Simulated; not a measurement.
Reactions of `ClB[SeH]`.

Isolated molecules relaxed with PBE0-D4/def2-TZVP; ΔE leaves out vibrations. CCSD(T)/CBS is the MP2 limit (def2-TZVPP, def2-QZVPP) plus CCSD(T) − MP2 in def2-TZVPP, frozen cores. This one scheme is used for every species, atoms too. DFT in def2-TZVPP. B3LYP here is the variant with VWN-RPA as its local correlation; programs differ in this. Open shells (•) are unrestricted, without spin–orbit coupling. Spin–orbit coupling would lower the free atoms: a little for B, Cl; clearly for Se. For Se outer-core shells are correlated without core-valence functions, so the limit isn't a true one: a few kJ/mol of doubt a bond, and 10 to 20 or more in all where bonds break to atoms. Scalar relativity is left out up to krypton. One conformer a species, not always the lowest.

```tsv
reaction	B3LYP-D4 (eV)	ωB97X-V (eV)	CCSD(T)/CBS(def2) (eV)
`ClB[SeH]` + `C1CO1` → `[SeH]C1CO1` + `BCl`	1.25	1.23	1.29
`ClB[SeH]` → B• + Cl• + 2 H• + Se•	15.93	16.03	15.99
`ClB[SeH]` + PH₃ → `P[SeH]` + `BCl`	0.62	0.63	0.66
`ClB[SeH]` + H₂ → H₂Se + `BCl`	0.59	0.55	0.63
`ClB[SeH]` + NH₃ → `NB[SeH]` + HCl	-0.35	-0.35	-0.31
`ClB[SeH]` + `OCO` → `OCOB[SeH]` + HCl	-0.32	-0.29	-0.29
`ClB[SeH]` + H₂ → `B[SeH]` + HCl	0.64	0.62	0.63
`ClB[SeH]` + `N[SiH3]` → `[SiH3]NB[SeH]` + HCl	-0.35	-0.33	-0.34
`ClB[SeH]` + HCl → `ClBCl` + H₂Se	-0.16	-0.17	-0.10
`ClB[SeH]` + `NBF` → `NB(F)[SeH]` + `BCl`	0.34	0.30	0.33
```

Largest T1 diagnostic: 0.014, for B•.

Wall-clock times of runs on species here (2 to 10 atoms): PBE0-D4/def2-TZVPP single point (19 runs), 0.05 to 3.8 s each; MP2/def2-QZVPP single point (8 runs), 7 to 31 s each. They ran on 2 to 4 threads of various AMD EPYC, Arm Neoverse and Intel Xeon processors (where recorded). Some hosts were shared, and the program was a development build.
